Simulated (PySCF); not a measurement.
Compound: C5H7BCl2.
Z-matrix (Å and degrees, GFN2-xTB geometry), rows numbered from 1:
```
C 
C   1  1.3410
C   2  1.4703  1  118.80
C   3  1.3295  2  126.15  1   143.48
C   4  1.4900  3  126.94  2    -1.99
B   2  1.5660  1  120.30  3  -174.61
Cl  6  1.7220  2  120.67  1   141.01
Cl  6  1.7233  2  120.99  1   -34.09
H   1  1.0765  2  121.79  3   179.58
H   1  1.0782  2  121.58  3    -0.53
H   3  1.0820  2  114.97  1   -34.20
H   4  1.0825  3  118.46  2   179.85
H   5  1.0893  4  109.64  3  -130.42
H   5  1.0877  4  111.83  3    -9.68
H   5  1.0901  4  110.09  3   111.30
```

The closed-shell SCF was solved with PySCF and density fitting under several settings on one GFN2-xTB geometry (grid level 2 and gas phase unless stated).

```tsv
settings	basis functions	SCF cycles	E (Eh)	HOMO (eV)	LUMO (eV)	dipole (D)
PBE0/pcSseg-1	185	13	-1139.4000	-7.01	-1.90	1.65
PBE0/def2-SVPD	230	12	-1139.0454	-7.01	-1.96	1.60
HSE06/def2-SVPD, IEF-PCM benzene, energy threshold 1e-11 Eh	230	12	-1139.1028	-6.56	-2.30	1.82
HSE06/3-21G, IEF-PCM chloroform	94	14	-1133.8856	-6.47	-2.18	2.54
HSE06/def2-SVP	155	14	-1139.0808	-6.48	-2.04	1.31
BLYP/3-21G	94	15	-1134.2542	-5.58	-2.36	1.97
HCTH407/pcSseg-0, fitting basis def2-universal-jkfit	94	11	-1138.6385	-6.24	-2.85	1.92
```

Task: Estimate the rows for these settings: (1) HF/pcSseg-1, start guess atom; (2) HF/cc-pVDZ, grid level 4, energy threshold 1e-06 Eh.

Result: 
| settings | basis functions | SCF cycles | E (Eh) | HOMO (eV) | LUMO (eV) | dipole (D) |
| --- | --- | --- | --- | --- | --- | --- |
| HF/pcSseg-1, start guess atom | 185 | 11 | -1137.0531 | -9.12 | 1.87 | 1.92 |
| HF/cc-pVDZ, grid level 4, energy threshold 1e-06 Eh | 155 | 7 | -1137.1765 | -9.01 | 2.11 | 1.74 |

Task: Over all rows, what range does the HOMO–LUMO gap span?

Result: From 3.22 eV (BLYP/3-21G) to 11.12 eV (HF/cc-pVDZ, grid level 4, energy threshold 1e-06 Eh). The functional of the narrowest has no exact exchange, that of the widest 100 % exact exchange.

Task: Compare two rows with the functional HF: HF/cc-pVDZ, grid level 4, energy threshold 1e-06 Eh and HF/pcSseg-1, start guess atom. Which energy is lower, and by how much?

Result: HF/cc-pVDZ, grid level 4, energy threshold 1e-06 Eh (155 functions) lies 0.1234 Eh or 77 kcal/mol below HF/pcSseg-1, start guess atom (185 functions). The smaller set gives the lower energy; the two sets aren't nested, so the variational bound doesn't order them by size.

Cycle counts include a coarse-grid stage where the run had one. The structure is a single GFN2-xTB conformer; no vibrational corrections.

Run times: 9 timed runs behind this (inputs of 15 atoms) needed 18 to 84 s of wall time each (median 40 s), on one thread of Arm Neoverse N1. Of these: HF/cc-pVDZ NMR shielding, 18 s; TDDFT BLYP/3-21G, 24 s; HF/pcSseg-1 NMR shielding, 39 s; TDDFT HSE06/3-21G, 40 s; TDDFT PBE0/def2-SVPD, 73 s; TDDFT HSE06/def2-SVPD, 84 s. Each time covers all that its run computed. The hosts were shared with other jobs, which can slow a run.
